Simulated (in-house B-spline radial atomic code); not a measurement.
# Binding energies in the bohrium ion Bh⁹³⁺

NIST's tabulated ground configuration is [Ne] 3s2 3p2; each binding energy is the energy of the ion with one electron taken from that subshell, relaxed, less that of the parent. All numbers are computed (Dirac-Hartree-Fock, average of configuration; Fermi nucleus of rms radius 5.97332 fm) with an all-electron radial atomic-structure program (B-spline basis), not measured. Energies include first-order Breit, QED and recoil terms.

```csv
subshell,X-ray name,binding energy (eV),-ε (eV),relaxation (eV)
1s,K,179060,180354.6,42.0
2s,L1,43480.7,43678.3,7.2
3s,M1,17355.8,17405.8,0.7
3p,"M2,3",15493.7,15526.1,0.7
```

Relaxation = -ε minus the binding energy without Breit, QED and recoil terms.

(1) What does it cost to remove both a 3s and a 3p electron?

(2) What does it cost to remove two 1s electrons?

## Answers

(1) 33047 eV, which is 197.3 eV more than the two single binding energies together.

(2) 361070 eV, which is 2947 eV more than the two single binding energies together.

Cost: 12 timed runs behind this took 0.16 to 0.35 s of wall time each (median 0.18 s), on one thread (processor not recorded).
